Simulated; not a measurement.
Results at the PBE0-D4/def2-TZVP geometry: HOMO energy (PBE0/def2-TZVPP) -9.10 eV; HOMO–LUMO gap (PBE0/def2-TZVPP) 7.64 eV; LUMO energy (B3LYP/def2-TZVPP) -1.69 eV.

Problem. Which molecule gave them?
A. `O=C=[N][SnH2][F]`
B. `C[O][Sn]([CH3])([SH])[Cl]`
C. `C#[C][Sn]([F])([F])[C]#C`
D. `C[N](C)[SnH2][OH]`

Solution. C. The others give `C[O][Sn]([CH3])([SH])[Cl]`: -7.73, 6.51, -1.52; `O=C=[N][SnH2][F]`: -8.64, 7.56, -1.40; `C[N](C)[SnH2][OH]`: -6.20, 6.03, -0.46.

B3LYP here is the variant with VWN-RPA as its local correlation; programs differ in this.

Wall-clock times of runs on species here: PBE0-D4/def2-TZVP vibrational analysis (2 runs), 58 to 95 s each. They ran on 4 threads of AMD EPYC 9R45 (where recorded). Some shared hosts; development build.
